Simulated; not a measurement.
Calculated with an electronic-structure code (gas phase, PBE0-D4/def2-TZVP geometries, no zero-point term in ΔE). CCSD(T)/CBS adds triple-zeta CCSD(T) − MP2 to the extrapolated MP2 energy (def2 sets, frozen cores). This one scheme is used for every species. DFT in def2-TZVPP. B3LYP here is the variant with VWN-RPA as its local correlation; programs differ in this. HSE06 is defined as in plane-wave codes. Each species was taken in one conformer, which may not be the lowest.

Consider the cleavage of the Si–B bond: `BB[SiH2]C` + `C=CS` → `C=CS[SiH2]C` + `BB`.

```csv
level,ΔE (kcal/mol),difference from CCSD(T)/CBS
LDA (SPW92),-11.1,4.8
revPBE-D4,-13.3,2.6
BLYP-D4,-14.1,1.8
r2SCAN-D4,-14.1,1.8
B97M-V,-13.7,2.2
PBE0-D4,-14.0,1.9
B3LYP-D4,-15.2,0.7
r2SCANh-D4,-14.5,1.4
HSE06-D4,-14.0,1.9
BHLYP-D4,-16.9,-1.0
CAM-B3LYP-D4,-15.4,0.5
ωB97X-V,-15.5,0.4
B2PLYP,-15.6,0.3
PBE-QIDH,-15.9,0.0
PBE,-11.7,4.2
revPBE,-11.7,4.2
BLYP,-12.7,3.2
r2SCAN,-13.9,2.0
PBE0,-13.4,2.5
B3LYP,-14.0,1.9
r2SCAN0,-14.9,1.0
HSE06,-13.4,2.5
BHLYP,-15.9,0.0
CAM-B3LYP,-14.8,1.1
LC-ωPBE,-14.6,1.3
RPA@PBE/def2-TZVPP,-14.6,1.3
HF/def2-SVP,-17.1,-1.2
MP2/def2-SVP,-15.8,0.1
CCSD/def2-SVP,-13.8,2.1
CCSD(T)/def2-SVP,-13.6,2.3
HF/def2-TZVPP,-18.2,-2.3
MP2/def2-TZVPP,-17.9,-2.0
SCS-MP2/def2-TZVPP,-17.6,-1.7
CCSD/def2-TZVPP,-15.4,0.5
CCSD(T)/def2-TZVPP,-15.3,0.6
HF/def2-QZVPP,-18.2,-2.3
MP2/def2-QZVPP,-18.2,-2.3
SCS-MP2/def2-QZVPP,-18.0,-2.1
HF/CBS(def2),-18.2,-2.3
CCSD/CBS(def2),-16.0,-0.1
CCSD(T)/CBS,-15.9,0
```

Largest T1 diagnostic among the species: 0.013.

From BLYP to BHLYP (50 % exact exchange), in def2-TZVPP and without D4, ΔE moves by −3.2 kcal/mol. The D4 term adds −1.1 kcal/mol with B3LYP and −0.6 kcal/mol with PBE0; it sums over pairs of atoms, weighted by their polarisabilities, and B3LYP, whose exchange is more repulsive, gets the larger term.

CCSD(T)/CBS has its own doubt, a few kJ/mol and more with outer-core shells, so smaller differences from it don't rank the levels.

Wall-clock times of runs on species here (6 to 13 atoms): LC-wPBE/def2-TZVPP single point (3 runs), 0.7 to 4.1 s each on 2 to 4 threads; PBE-D4/def2-TZVPP single point (4 runs), 0.7 to 4 s each on 2 to 4 threads; CCSD(T)/def2-SVP single point (4 runs), 0.25 to 6 s each on 2 to 4 threads; r2SCANh-D4/def2-TZVPP single point (4 runs), 1.2 to 7 s each on 2 to 4 threads; PBE0-D4/def2-TZVP relaxation (4 runs), 2.6 s to 1.8 min each on 2 to 4 threads; CCSD(T)/def2-QZVPP single point, 5.6 min on 4 threads. They ran on various Arm Neoverse and Intel Xeon processors. The hosts were shared with other jobs. The program was a development build.
